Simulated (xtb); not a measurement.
xtb input (GFN1-xTB):

```bash
xtb mol.xyz --gfn 1 --sp --chrg 0 --uhf 0
```
mol.xyz:
```
17

C      4.45929622    -0.16087451     0.68250341
C      3.24964350     0.76214299     0.57358551
C      1.95072979     0.00375980     0.30498851
C      0.73604183     0.93227151     0.19576043
Si    -0.86951240     0.06929282    -0.12979332
Cl    -2.40300782     1.42603295    -0.25169489
Cl    -1.30072519    -1.25750689     1.37560516
Cl    -0.78984396    -0.97397577    -1.89552549
H      4.33347707    -0.87895378     1.49617178
H      5.37369733     0.40287842     0.87417777
H      4.60456295    -0.72850534    -0.23956889
H      3.41137551     1.49056311    -0.22730940
H      3.14218705     1.34116772     1.49628223
H      1.78551611    -0.72363724     1.10482563
H      2.05452213    -0.57434309    -0.61759788
H      0.60733970     1.50994969     1.11670141
H      0.87703642     1.65962717    -0.61014458
```

Output:

```
           -------------------------------------------------
          |                Calculation Setup                |
           -------------------------------------------------

           -------------------------------------------------
          |                 G F N 1 - x T B                 |
           -------------------------------------------------

        Reference                      10.1021/acs.jctc.7b00118
      * Hamiltonian:
        H0-scaling (s, p, d)           1.850000    2.250000    2.000000
        zeta-weighting                 0.000000
      * Dispersion:
        s8                             2.400000
        a1                             0.630000
        a2                             5.000000
        s9                             0.000000
      * Repulsion:
        kExp                           1.500000
        rExp                           1.000000
      * Coulomb:
        alpha                          2.000000
        third order                    atomic
        anisotropic                    false
      * Halogen bond correction:
        rad-scale                      1.300000
        damping                        0.440000

          ...................................................
          :                      SETUP                      :
          :.................................................:
          :  # basis functions                  74          :
          :  # atomic orbitals                  70          :
          :  # shells                           38          :
          :  # electrons                        50          :
          :  # halogen bonds                     0          :
          :  max. iterations                   250          :
          :  Hamiltonian                  GFN1-xTB          :
          :  restarted?                      false          :
          :  GBSA solvation                  false          :
          :  PC potential                    false          :
          :  electronic temp.          300.0000000     K    :
          :  accuracy                    1.0000000          :
          :  -> integral cutoff          0.2500000E+02      :
          :  -> integral neglect         0.1000000E-07      :
          :  -> SCF convergence          0.1000000E-05 Eh   :
          :  -> wf. convergence          0.2000000E-04 e    :
          :  Broyden damping             0.4000000          :
          :  net charge                          0          :
          :  unpaired electrons                  0          :
          ...................................................

 iter      E             dE          RMSdq      gap      omega  full diag
   1    -28.3481363 -0.283481E+02  0.790E+00    7.36       0.0  T
   2    -28.3611169 -0.129806E-01  0.476E+00    7.53       1.0  T
   3    -28.3551613  0.595558E-02  0.620E-01    7.45       1.0  T
   4    -28.3625201 -0.735878E-02  0.227E-01    7.55       1.0  T
   5    -28.3634285 -0.908332E-03  0.297E-02    7.52       1.0  T
   6    -28.3634325 -0.404228E-05  0.113E-02    7.53       2.1  T
   7    -28.3634326 -0.135459E-06  0.303E-03    7.53       8.0  T
   8    -28.3634327 -0.766488E-07  0.527E-04    7.53      46.0  T
   9    -28.3634327 -0.214807E-08  0.946E-05    7.53     256.4  T
  10    -28.3634327 -0.101366E-09  0.255E-05    7.53     952.8  T

   *** convergence criteria satisfied after 10 iterations ***

         #    Occupation            Energy/Eh            Energy/eV
      -------------------------------------------------------------
         1        2.0000           -0.9148632             -24.8947
       ...           ...                  ...                  ...
        19        2.0000           -0.4826789             -13.1344
        20        2.0000           -0.4749538             -12.9242
        21        2.0000           -0.4686639             -12.7530
        22        2.0000           -0.4678409             -12.7306
        23        2.0000           -0.4671520             -12.7119
        24        2.0000           -0.4621618             -12.5761
        25        2.0000           -0.4365725             -11.8797 (HOMO)
        26                         -0.1599077              -4.3513 (LUMO)
        27                         -0.1513256              -4.1178
        28                         -0.1477519              -4.0205
        29                         -0.1303487              -3.5470
        30                         -0.1205344              -3.2799
       ...                                ...                  ...
        70                          0.9564745              26.0270
      -------------------------------------------------------------
                  HL-Gap            0.2766648 Eh            7.5284 eV
             Fermi-level           -0.2982401 Eh           -8.1155 eV

 SCC (total)                   0 d,  0 h,  0 min,  0.035 sec
 SCC setup                      ...        0 min,  0.000 sec (  0.486%)
 Dispersion                     ...        0 min,  0.000 sec (  0.230%)
 classical contributions        ...        0 min,  0.000 sec (  0.091%)
 integral evaluation            ...        0 min,  0.009 sec ( 25.620%)
 iterations                     ...        0 min,  0.008 sec ( 23.779%)
 molecular gradient             ...        0 min,  0.017 sec ( 48.766%)
 printout                       ...        0 min,  0.000 sec (  0.981%)

         :::::::::::::::::::::::::::::::::::::::::::::::::::::
         ::                     SUMMARY                     ::
         :::::::::::::::::::::::::::::::::::::::::::::::::::::
         :: total energy             -28.140876772470 Eh    ::
         :: gradient norm              0.049242994554 Eh/a0 ::
         :: HOMO-LUMO gap              7.528431855910 eV    ::
         ::.................................................::
         :: SCC energy               -28.363432715450 Eh    ::
         :: -> electrostatic           0.004276663623 Eh    ::
         :: repulsion energy           0.231574860970 Eh    ::
         :: dispersion energy         -0.009018917990 Eh    ::
         :: halogen bond corr.         0.000000000000 Eh    ::
         :: add. restraining           0.000000000000 Eh    ::
         :: total charge               0.000000000000 e     ::
         :::::::::::::::::::::::::::::::::::::::::::::::::::::

           -------------------------------------------------
          |                Property Printout                |
           -------------------------------------------------

    * Orbital Energies and Occupations

         #    Occupation            Energy/Eh            Energy/eV
      -------------------------------------------------------------
         1        2.0000           -0.9148632             -24.8947
       ...           ...                  ...                  ...
        13        2.0000           -0.5076147             -13.8129
        14        2.0000           -0.5074759             -13.8091
        15        2.0000           -0.4976600             -13.5420
        16        2.0000           -0.4920628             -13.3897
        17        2.0000           -0.4906338             -13.3508
        18        2.0000           -0.4835090             -13.1570
        19        2.0000           -0.4826789             -13.1344
        20        2.0000           -0.4749538             -12.9242
        21        2.0000           -0.4686639             -12.7530
        22        2.0000           -0.4678409             -12.7306
        23        2.0000           -0.4671520             -12.7119
        24        2.0000           -0.4621618             -12.5761
        25        2.0000           -0.4365725             -11.8797 (HOMO)
        26                         -0.1599077              -4.3513 (LUMO)
        27                         -0.1513256              -4.1178
        28                         -0.1477519              -4.0205
        29                         -0.1303487              -3.5470
        30                         -0.1205344              -3.2799
        31                         -0.1067837              -2.9057
        32                         -0.0945038              -2.5716
        33                         -0.0893117              -2.4303
        34                         -0.0813861              -2.2146
        35                         -0.0657645              -1.7895
        36                         -0.0564407              -1.5358
       ...                                ...                  ...
        70                          0.9564745              26.0270
      -------------------------------------------------------------
                  HL-Gap            0.2766648 Eh            7.5284 eV
             Fermi-level           -0.2982401 Eh           -8.1155 eV

  Mulliken/CM5 charges         n(s)   n(p)   n(d)
     1C    -0.08466 -0.23563   1.007  3.078  0.000
     2C    -0.04279 -0.15527   1.029  3.014  0.000
     3C    -0.03434 -0.14080   1.028  3.006  0.000
     4C    -0.12750 -0.19245   1.015  3.113  0.000
     5Si    0.39528  0.20548   1.076  1.411  1.117
     6Cl   -0.11944 -0.07708   1.891  5.239 -0.010
     7Cl   -0.12205 -0.08007   1.891  5.242 -0.010
     8Cl   -0.12205 -0.08007   1.891  5.242 -0.010
     9H     0.02716  0.07864   0.973  0.000  0.000
    10H     0.02922  0.08025   0.971  0.000  0.000
    11H     0.02716  0.07864   0.973  0.000  0.000
    12H     0.02068  0.07559   0.979  0.000  0.000
    13H     0.02068  0.07559   0.979  0.000  0.000
    14H     0.02371  0.08099   0.976  0.000  0.000
    15H     0.02371  0.08099   0.976  0.000  0.000
    16H     0.04262  0.10259   0.957  0.000  0.000
    17H     0.04262  0.10259   0.957  0.000  0.000

Wiberg/Mayer (AO) data.
largest (>0.10) Wiberg bond orders for each atom

 ---------------------------------------------------------------------------
     #   Z sym  total        # sym  WBO       # sym  WBO       # sym  WBO
 ---------------------------------------------------------------------------
     1   6 C    3.995 --     2 C    1.017    11 H    0.988     9 H    0.988
                            10 H    0.986
     2   6 C    3.996 --     1 C    1.017     3 C    1.003    13 H    0.980
                            12 H    0.980
     3   6 C    3.996 --     2 C    1.003     4 C    0.981    14 H    0.976
                            15 H    0.976
     4   6 C    3.968 --     5 Si   0.998     3 C    0.981    16 H    0.936
                            17 H    0.936
     5  14 Si   5.068 --     6 Cl   1.313     8 Cl   1.306     7 Cl   1.306
                             4 C    0.998
     6  17 Cl   1.416 --     5 Si   1.313
     7  17 Cl   1.414 --     5 Si   1.306
     8  17 Cl   1.414 --     5 Si   1.306
     9   1 H    1.004 --     1 C    0.988
    10   1 H    1.005 --     1 C    0.986
    11   1 H    1.004 --     1 C    0.988
    12   1 H    1.008 --     2 C    0.980
    13   1 H    1.008 --     2 C    0.980
    14   1 H    1.008 --     3 C    0.976
    15   1 H    1.008 --     3 C    0.976
    16   1 H    1.004 --     4 C    0.936
    17   1 H    1.004 --     4 C    0.936
 ---------------------------------------------------------------------------

Topologies differ in total number of bonds
Writing topology from bond orders to xtbtopo.mol

 dipole moment from electron density (au)
     X       Y       Z
   0.7989   0.4840   0.1667  total (Debye):    2.412

           -------------------------------------------------
          | TOTAL ENERGY              -28.140876772470 Eh   |
          | GRADIENT NORM               0.049242994554 Eh/α |
          | HOMO-LUMO GAP               7.528431855910 eV   |
           -------------------------------------------------

------------------------------------------------------------------------
------------------------------------------------------------------------
Note: The following floating-point exceptions are signalling: IEEE_DENORMAL
normal termination of xtb
 total:
 SCF:
```
